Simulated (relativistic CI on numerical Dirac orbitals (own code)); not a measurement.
## Crystal-field levels of Fm⁴⁺, 5f10

Calculated by Dirac-Coulomb-Breit CI, KLI orbitals optimised for each configuration, QED by a radiative potential, valence Slater integrals scaled by 0.8, one configuration in a parametric crystal field (own radial code).

Field parameters in Wybourne normalisation. The field is a parameter set, without covalency.

S is read from ⟨S²⟩ = S(S + 1).

Levels (cm⁻¹, degeneracy): 0 (1), 46 (2), 63 (1), 221 (1), 506 (2), 658 (1), 773 (1), 773 (1), 852 (1), 998 (2), 1197 (1), 1275 (1).

Task: Which field gives this pattern?
A. D4h, B20 = -20, B40 = -4520, B44 = -240, B60 = -2090, B64 = -820 cm⁻¹
B. D4h, B20 = -1460, B40 = -840, B44 = 4740, B60 = 2510, B64 = -2990 cm⁻¹
C. D4h, B20 = 7090, B40 = 2500, B44 = -4120, B60 = -10, B64 = 420 cm⁻¹

Result: B. D4h, B20 = -1460, B40 = -840, B44 = 4740, B60 = 2510, B64 = -2990 cm⁻¹, ground level with S = 1.78.
